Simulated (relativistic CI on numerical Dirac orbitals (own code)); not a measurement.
# Inner-shell lines of Pm40+

Calculated at this level of theory: Dirac-Coulomb-Breit CI, separate exchange-only KLI orbitals for each configuration, QED by a radiative potential, unscaled Slater integrals (own radial code, finite nucleus).

CI space (outside the closed core 2s2 2p6 3s2 3p6): 1s2 3d3, 1s 3d3 4p. Levels of other configurations are missing.

The table holds the strongest lines. The upper levels have an inner-shell vacancy. Auger decay, open to those above the ionisation limit, is not computed, and radiative decays to configurations outside the model are missing too. Absolute energies can be off by a few tenths of a per cent, so close lines can change order. LS names give the leading component, which can be well under half, for lower levels too. Brackets number the levels in order of energy.

| λ (Å) | Upper | Lower | A (s⁻¹) | gA (s⁻¹) |
| --- | --- | --- | --- | --- |
| 0.271435 | 1s 3d3 4p 2H°_11/2 [32] | 1s2 3d3 2G_9/2 [5] | 3.09e+14 | 3.71e+15 |
| 0.271416 | 1s 3d3 4p 2I°_13/2 [67] | 1s2 3d3 2H_11/2 [12] | 2.97e+14 | 4.16e+15 |
| 0.271413 | 1s 3d3 4p 4G°_11/2 [58] | 1s2 3d3 4F_9/2 [9] | 3.05e+14 | 3.66e+15 |
| 0.271413 | 1s 3d3 4p 2G°_9/2 [85] | 1s2 3d3 2F_7/2 [15] | 3.00e+14 | 3.00e+15 |
| 0.271392 | 1s 3d3 4p 4H°_11/2 [125] | 1s2 3d3 2G_9/2 [17] | 3.07e+14 | 3.68e+15 |
| 0.271119 | 1s 3d3 4p 2D°_5/2 [103] | 1s2 3d3 4P_3/2 [3] | 5.27e+14 | 3.16e+15 |
| 0.271117 | 1s 3d3 4p 4G°_7/2 [84] | 1s2 3d3 4F_5/2 [2] | 6.22e+14 | 4.97e+15 |
| 0.271115 | 1s 3d3 4p 4G°_9/2 [109] | 1s2 3d3 4F_7/2 [4] | 5.93e+14 | 5.93e+15 |
| 0.271112 | 1s 3d3 4p 2H°_11/2 [112] | 1s2 3d3 2G_9/2 [5] | 6.90e+14 | 8.28e+15 |
| 0.271112 | 1s 3d3 4p 4D°_7/2 [132] | 1s2 3d3 4P_5/2 [7] | 7.24e+14 | 5.79e+15 |
| 0.27111 | 1s 3d3 4p 4F°_5/2 [89] | 1s2 3d3 4F_5/2 [2] | 6.03e+14 | 3.62e+15 |
| 0.271109 | 1s 3d3 4p 2G°_7/2 [110] | 1s2 3d3 4F_7/2 [4] | 4.89e+14 | 3.91e+15 |
| 0.271108 | 1s 3d3 4p 2D°_5/2 [133] | 1s2 3d3 4P_5/2 [7] | 6.03e+14 | 3.62e+15 |
| 0.271108 | 1s 3d3 4p 2H°_9/2 [114] | 1s2 3d3 2G_9/2 [5] | 4.42e+14 | 4.42e+15 |
| 0.271108 | 1s 3d3 4p 2H°_11/2 [173] | 1s2 3d3 2H_11/2 [12] | 6.49e+14 | 7.78e+15 |
| 0.271106 | 1s 3d3 4p 4G°_11/2 [152] | 1s2 3d3 4F_9/2 [9] | 6.92e+14 | 8.31e+15 |
| 0.271104 | 1s 3d3 4p 2H°_9/2 [147] | 1s2 3d3 4F_7/2 [8] | 6.39e+14 | 6.39e+15 |
| 0.271103 | 1s 3d3 4p 2F°_7/2 [116] | 1s2 3d3 2G_9/2 [5] | 5.27e+14 | 4.22e+15 |
| 0.271103 | 1s 3d3 4p 2F°_7/2 [192] | 1s2 3d3 2F_5/2 [14] | 4.33e+14 | 3.46e+15 |
| 0.271102 | 1s 3d3 4p 4F°_7/2 [148] | 1s2 3d3 4F_7/2 [8] | 6.03e+14 | 4.83e+15 |
| 0.2711 | 1s 3d3 4p 4F°_9/2 [153] | 1s2 3d3 4F_9/2 [9] | 6.20e+14 | 6.20e+15 |
| 0.271099 | 1s 3d3 4p 2F°_7/2 [185] | 1s2 3d3 2D_5/2 [13] | 4.93e+14 | 3.94e+15 |
| 0.271097 | 1s 3d3 4p 2G°_9/2 [198] | 1s2 3d3 2F_7/2 [15] | 6.69e+14 | 6.69e+15 |
| 0.271097 | 1s 3d3 4p 2I°_13/2 [179] | 1s2 3d3 2H_11/2 [12] | 6.57e+14 | 9.20e+15 |
| 0.271093 | 1s 3d3 4p 2G°_9/2 [180] | 1s2 3d3 2H_11/2 [12] | 5.40e+14 | 5.40e+15 |
| 0.271093 | 1s 3d3 4p 2H°_11/2 [212] | 1s2 3d3 2G_9/2 [17] | 6.94e+14 | 8.33e+15 |
| 0.271092 | 1s 3d3 4p 4D°_7/2 [156] | 1s2 3d3 4F_9/2 [9] | 5.43e+14 | 4.34e+15 |
| 0.271091 | 1s 3d3 4p 2G°_7/2 [200] | 1s2 3d3 2F_7/2 [15] | 4.45e+14 | 3.56e+15 |
| 0.271091 | 1s 3d3 4p 2D°_5/2 [211] | 1s2 3d3 2D_3/2 [16] | 6.03e+14 | 3.62e+15 |
| 0.271091 | 1s 3d3 4p 2F°_5/2 [222] | 1s2 3d3 2D_3/2 [18] | 6.00e+14 | 3.60e+15 |
| 0.271088 | 1s 3d3 4p 2G°_9/2 [215] | 1s2 3d3 2G_9/2 [17] | 6.58e+14 | 6.58e+15 |
| 0.271087 | 1s 3d3 4p 2F°_7/2 [229] | 1s2 3d3 2D_5/2 [19] | 7.14e+14 | 5.71e+15 |
| 0.271083 | 1s 3d3 4p 2D°_5/2 [202] | 1s2 3d3 2F_7/2 [15] | 5.40e+14 | 3.24e+15 |
| 0.27108 | 1s 3d3 4p 2F°_5/2 [230] | 1s2 3d3 2D_5/2 [19] | 5.74e+14 | 3.44e+15 |
| 0.271077 | 1s 3d3 4p 2F°_7/2 [217] | 1s2 3d3 2G_9/2 [17] | 6.65e+14 | 5.32e+15 |

Cost: the run behind this took 0.35 s on one thread (processor not recorded).
